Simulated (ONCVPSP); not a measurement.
# Cutoff test, polonium (Po), ONCV

| Item | Value |
| --- | --- |
| Element | Po |
| Generator | ONCVPSP 4.0.1 |
| Type | optimised norm-conserving Vanderbilt (ONCV) |
| Functional | PBE |
| Relativity | fully relativistic |
| Frozen core | [Xe] 4f14 |
| Valence charge | 16 |
| Reference configuration | 5d10 6s2 6p4 |
| Partial waves | 6s: rc 1.90 bohr, ncon 4, nbas 8, qcut 3.3 1/bohr, local; 6p: rc 2.40 bohr, ncon 3, nbas 6, qcut 3.2 1/bohr, 3 projectors, debl 3.9 Ha; 5d: rc 1.90 bohr, ncon 4, nbas 8, qcut 8.9 1/bohr, 3 projectors, debl 0.4 Ha |
| Local potential | the s channel |
| Core correction | Teter function, fcfact 3.75, rcfact 1.2 |

Open shells are filled in proportion to 2j + 1.

In the d channel the program set the typed energies aside and used -1.163, 0.250, 0.650 Ha (j = l + 1/2; the other j can differ).

**Question.** For each optimised wave give the share of its norm inside rc, the residual kinetic energy above qcut (Ha) and the cutoffs (Ha) for errors of 10, 1, 0.1 and 0.01 mHa per electron.

**Answer.**

| wave | norm inside rc | residual KE | 10 mHa | 1 mHa | 0.1 mHa | 0.01 mHa |
| --- | --- | --- | --- | --- | --- | --- |
| 6s | 0.449 | 8.6e-03 | 5.3 | 23.3 | 45.5 | 52.6 |
| 6p j=3/2 | 0.348 | 8.6e-04 | 1.7 | 5.1 | 17.2 | 29.6 |
| p projector 2 j=3/2 | 0.130 | 1.1e-01 | 12.8 | 25.9 | 38.5 | 71.9 |
| p projector 3 j=3/2 | 0.116 | 1.1e+00 | 16.9 | 26.4 | 52.7 | not reached |
| 6p j=1/2 | 0.501 | 9.8e-04 | 1.9 | 5.2 | 18.7 | 37.2 |
| p projector 2 j=1/2 | 0.152 | 6.9e-02 | 12.2 | 26.0 | 39.2 | 78.8 |
| p projector 3 j=1/2 | 0.128 | 1.4e+00 | 16.7 | 25.5 | 36.5 | 92.8 |
| 5d j=5/2 | 0.928 | 7.0e-08 | 21.3 | 26.4 | 30.6 | 33.8 |
| d projector 2 j=5/2 | 0.050 | 1.8e-08 | 16.3 | 22.3 | 27.5 | 31.8 |
| d projector 3 j=5/2 | 0.048 | 2.2e-08 | 16.3 | 22.4 | 27.7 | 31.9 |
| 5d j=3/2 | 0.941 | 9.8e-08 | 22.0 | 27.0 | 31.1 | 34.2 |
| d projector 2 j=3/2 | 0.051 | 3.1e-08 | 16.9 | 23.0 | 28.3 | 32.3 |
| d projector 3 j=3/2 | 0.050 | 4.0e-08 | 17.0 | 23.2 | 28.5 | 32.5 |

The occupied waves need 27 Ha and 46 Ha for 1 and 0.1 mHa.

Cost: the ONCVPSP run behind this took 9.7 s of wall time on one thread (processor not recorded).
